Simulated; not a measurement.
Br3+, configuration [Ar] 3d10 4s2 4p(up 2, down 0).

Calculated with a radial shooting solver on a logarithmic mesh with Libxc functionals: scalar-relativistic Kohn-Sham, r2SCAN, spin-polarised, spherical densities, finite nucleus; meta-GGA in the generalised Kohn-Sham scheme; Fermi nuclear charge, rms radius 4.1629 fm.

Energy parts (hartree):
| part | energy |
|---|---|
| total | -2604.32080 |
| kinetic | 2660.86279 |
| electron-nucleus | -6235.26730 |
| Hartree | 1061.47179 |
| exchange-correlation | -91.38808 |

Orbitals (lengths in bohr, moments of r in powers of bohr; r(90%) holds 90 % of the orbital's charge):
orbital  occ.  eigenvalue (hartree)  r(90%)
1s up       1             -492.1535  0.0765
1s down     1             -492.1440  0.0765
2s up       1             -65.63187   0.293
2s down     1             -65.63021   0.293
2p up       3             -57.98016   0.270
2p down     3             -57.97310   0.270
3s up       1             -10.39271   0.818
3s down     1             -10.38470   0.818
3p up       3              -7.94568   0.858
3p down     3              -7.93594   0.858
3d up       5              -3.91429   0.967
3d down     5              -3.90052   0.961
4s up       1              -2.06919    2.27
4s down     1              -1.94327    2.26
4p up       2              -1.52198    2.58
4p down     0              -1.39146    2.57

The highest occupied level is 4p up at -41.415 eV. The density falls to 0.001 e/bohr^3 at r = 3.27 bohr. The spin density at the nucleus is -1.018 e/bohr^3 (1s -0.512, 2s 0.262, 3s 0.562, 4s -1.330). The electron density at the nucleus is 4.497e+04 e/bohr^3 (large components only). Spin moment in Bohr magnetons: 2. Summed over all electrons, <r^2> = 19.89 bohr^2, which gives a Langevin (diamagnetic) susceptibility term of -15.8 x 10^-6 cm^3/mol.

Timing: the run behind this took 0.2 s on one thread (processor not recorded).
